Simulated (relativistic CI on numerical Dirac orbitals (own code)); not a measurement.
# What each ingredient does to the levels of Md40+

Base calculation: Dirac-Coulomb-Breit CI, separate exchange-only KLI orbitals for each configuration, model QED, unscaled Slater integrals.

Configurations in the expansion (outside the closed core [Kr]): 4d¹⁰4f¹⁴5s, 4d¹⁰4f¹⁴5p, 4d¹⁰4f¹⁴5d, 4d¹⁰4f¹³5s², 4d¹⁰4f¹⁴5f, 4d¹⁰4f¹⁴5g, 4d¹⁰4f¹³5s5p, 4d¹⁰4f¹³5s5d, 4d¹⁰4f¹⁴6s, 4d⁹4f¹⁴5s², 4d¹⁰4f¹⁴6p, 4d¹⁰4f¹³5s5f, 4d¹⁰4f¹⁴6d, 4d⁹4f¹⁴5s5p, 4d¹⁰4f¹³5s6s, 4d¹⁰4f¹⁴6f, 4d¹⁰4f¹⁴7s. Double excitations out of closed p, d and f shells are left out; levels of such configurations are missing from the list, as are those of other unlisted configurations, and high levels can miss mixing partners.

Variants: (1) P86 correlation estimate; (2) configuration mixing switched off; (3) one mean potential for all configurations. Shifts of the energy above 4d¹⁰4f¹⁴5s ²S1/2, in eV, for the lowest level and the first level of each name with at least 55 % of one term (blank where a level changes its place among those of its configuration and J or its character, or is not in the variant):

| Level | Base | Δ(1) | Δ(2) | Δ(3) |
| --- | --- | --- | --- | --- |
| 4d¹⁰4f¹⁴5s ²S1/2 | 0.000 | 0.000 | 0.000 | 0.000 |
| 4d¹⁰4f¹⁴5p ²P°1/2 | 88.220 | +0.279 | +0.016 | -0.019 |
| 4d¹⁰4f¹⁴5p ²P°3/2 | 226.704 | +0.279 | -0.035 | -0.014 |
| 4d¹⁰4f¹³5s² ²F°7/2 | 266.244 | +1.288 | +0.347 | +1.043 |
| 4d¹⁰4f¹³5s² ²F°5/2 | 286.687 | +1.288 | +0.339 | +1.190 |
| 4d¹⁰4f¹⁴5d ²D3/2 | 361.637 | +0.546 | +0.125 | -0.064 |
| 4d¹⁰4f¹³5s5p ⁴G5/2 | 364.573 | +1.536 | -0.064 | +1.110 |
| 4d¹⁰4f¹⁴5d ²D5/2 | 387.066 | +0.534 | -0.084 | -0.076 |
| 4d¹⁰4f¹³5s5p ⁴G11/2 | 483.209 | +1.536 | -0.063 | +1.324 |
| 4d¹⁰4f¹³5s5p ²D3/2 | 484.986 | +1.536 | -0.076 | +1.340 |
| 4d¹⁰4f¹³5s5p ⁴F9/2 | 486.631 | +1.536 | -0.076 | +1.322 |
| 4d¹⁰4f¹³5s5p ⁴D1/2 | 502.216 | +1.536 | -0.073 | +1.486 |
| 4d¹⁰4f¹³5s5p ⁴D3/2 | 504.273 | +1.536 | -0.061 | +1.484 |
| 4d¹⁰4f¹³5s5p ²F5/2 | 520.714 | +1.536 | -0.039 | +1.423 |
| 4d¹⁰4f¹⁴5f ²F°5/2 | 551.719 | +0.604 | -0.053 | -0.178 |
| 4d¹⁰4f¹⁴5f ²F°7/2 | 558.411 | +0.604 | -0.056 | -0.175 |
| 4d¹⁰4f¹³5s5d ⁴P°5/2 | 621.999 | +1.782 | +0.736 | +1.214 |
| 4d¹⁰4f¹⁴6s ²S1/2 | 643.166 | +0.116 | +0.131 | -0.116 |
| 4d¹⁰4f¹³5s5d ⁴H°7/2 | 644.647 | +1.783 | -0.089 | +1.379 |
| 4d¹⁰4f¹³5s5d ⁴H°13/2 | 648.837 | +1.783 | -0.092 | +1.301 |
| 4d¹⁰4f¹³5s5d ⁴G°5/2 | 649.574 | +1.783 | +0.025 | +1.360 |
| 4d¹⁰4f¹³5s5d ⁴G°11/2 | 652.468 | +1.783 | -0.092 | +1.297 |

At this charge energies of transitions that change n are usually good to better than 1 %, and those within a shell (Δn = 0) to a few per cent.

Ionisation energy from the two ground configurations alone: base 1666.26 eV; P86 correlation estimate 1667.09 eV. The NIST ASD value (theoretical) is 1660 eV.

LS names give the leading component of a level, which can be under half, so a name can repeat, a term be missing and a line seem to break the LS rules.

Timing: 4 timed runs behind this needed 0.73 to 1.7 s of wall time each, on one thread of AMD EPYC 7R43 (Zen 3). The hosts were shared, so the times are rough.
